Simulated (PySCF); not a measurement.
C₂H₄NO₃S (charge -1), SMILES [H]/N=C\CS(=O)(=O)[O-], point group C1.

Force field and properties: PBE0/pcSseg-1 (PySCF, grid level 2). Vibrational terms come from second-order perturbation theory with semi-diagonal cubic constants, by steps of ±0.6 along the normal coordinates of each isotopologue. The parent has the commonest isotopes.

Equilibrium geometry (Å):

```
atom        x        y        z
  N1   2.1393  -0.4011   0.9428
  C2   1.0612   0.1807   0.6007
  C3   0.2007  -0.1031  -0.5764
  S4  -1.5328  -0.5317  -0.1134
  O5  -1.4036  -1.7945   0.6519
  O6  -2.2038  -0.6677  -1.4296
  O7  -1.9703   0.6410   0.6871
  H8   2.3421  -1.1466   0.2655
  H9   0.6979   0.9878   1.2499
 H10   0.0996   0.7931  -1.2002
 H11   0.5913  -0.9287  -1.1822
```

Question: Give the equilibrium and ground-state rotational constants (MHz) of parent; ¹⁵N at 1.

Answer: 
| species | Ae | Be | Ce | A0 | B0 | C0 | Δ0 (u Å²) | harmonic ZPE (cm⁻¹) |
| --- | --- | --- | --- | --- | --- | --- | --- | --- |
| parent | 4495.1 | 1489.2 | 1476.1 | 4479 | 1478.3 | 1466.6 | -110.105 | 15940 |
| ¹⁵N at 1 | 4492.4 | 1451.3 | 1438.7 | 4476.8 | 1440.5 | 1429.3 | -110.129 | 15914 |

Δ0 = Ic − Ia − Ib from the ground-state constants.

Question: How is the parent's vibrational correction B0 − Be made up?

Answer: 
```csv
axis,harmonic,Coriolis,cubic,total (MHz)
a,5.57,-10.6,-11,-16
b,1.47,-1.18,-11.2,-10.9
c,1.23,-1.12,-9.64,-9.52
```

Question: And its quartic centrifugal distortion constants from the harmonic force field?

Answer: Asymmetric top, A reduction, Ir representation: ΔJ = 0.506 kHz, ΔJK = 1.18 kHz, ΔK = 0.306 kHz, δJ = 0.0255 kHz, δK = -1.64 kHz.

Question: Which nuclear quadrupole couplings χaa, χbb, χcc (MHz) does the parent show, at equilibrium and averaged?

Answer: 14N at 1: -2.3, 1.6, 0.7 and -2.3, 1.6, 0.7.

A mode lies under 250 cm⁻¹, where this perturbation treatment is rough. Internal rotors are held in one well.

Time and hardware: the PySCF run behind this (11 atoms in its input) took 96 min of wall time on one thread of Arm Neoverse N1, with a peak memory of 0.74 GiB. The host was shared with other jobs, which can slow a run.
